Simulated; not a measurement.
Reaction (ligand exchange at the Si–C bond): `[SiH3]CS[SiH3]` + `[OH][Sn][OH]` → `[OH][Sn][O][SiH3]` + `CS[SiH3]`

Computed with an electronic-structure code on PBE0-D4/def2-TZVP structures; ΔE is electronic, products minus reactants. CCSD(T)/CBS adds triple-zeta CCSD(T) − MP2 to the extrapolated MP2 energy (def2 sets, frozen cores). DFT in def2-TZVPP. HSE06 is defined as in plane-wave codes. Elements past krypton have def2 core potentials. For Sn outer-core shells are correlated without core-valence functions, which leaves a few kJ/mol of doubt a bond. Each species was taken in one conformer, which may not be the lowest.

Task: Is it downhill or uphill in electronic energy at CCSD(T)/CBS, and by how much? (An estimate is asked.)

Result: Computed: Downhill: ΔE = -112.9 kJ/mol.

Task: What do these levels give: HSE06-D4, CAM-B3LYP-D4, ωB97M-V, BLYP, HSE06, MP2/def2-SVP? (Estimate.)

Result: Computed: HSE06-D4 -105.2, CAM-B3LYP-D4 -119.4, ωB97M-V -112.3, BLYP -114.9, HSE06 -107.0, MP2/def2-SVP -117.1 kJ/mol.

Largest T1 diagnostic among the species: 0.018.

Leaving LDA and LC-ωPBE aside and taking each functional with its dispersion term where it has one, the values, not all of them listed here, spread over 27.7 kJ/mol, from BHLYP-D4 to revPBE-D4. LDA lies +4.1 kJ/mol from PBE without D4. The D4 term adds +3.3 kJ/mol with B3LYP and +1.8 kJ/mol with PBE0; it sums over pairs of atoms, weighted by their polarisabilities, and B3LYP, whose exchange is more repulsive, gets the larger term. At CCSD(T), def2-SVP lies −3.1 kJ/mol from the extrapolated value and def2-TZVPP −1.4 kJ/mol.

B3LYP here is the variant with VWN-RPA as its local correlation; programs differ in this.

Wall-clock times of runs on species here (5 to 12 atoms): revPBE-D4/def2-TZVPP single point (4 runs), 0.9 to 1.9 s each; BHLYP-D4/def2-TZVPP single point (4 runs), 1.2 to 3.2 s each; B97M-V/def2-TZVPP single point (4 runs), 3.8 to 7 s each; PBE0-D4/def2-TZVP vibrational analysis (4 runs), 38 s to 2.1 min each. They ran on 2 to 4 threads of AMD EPYC 7B13 or Arm Neoverse V2 (where recorded). Some hosts were shared, so the times are rough. The program was a development build.
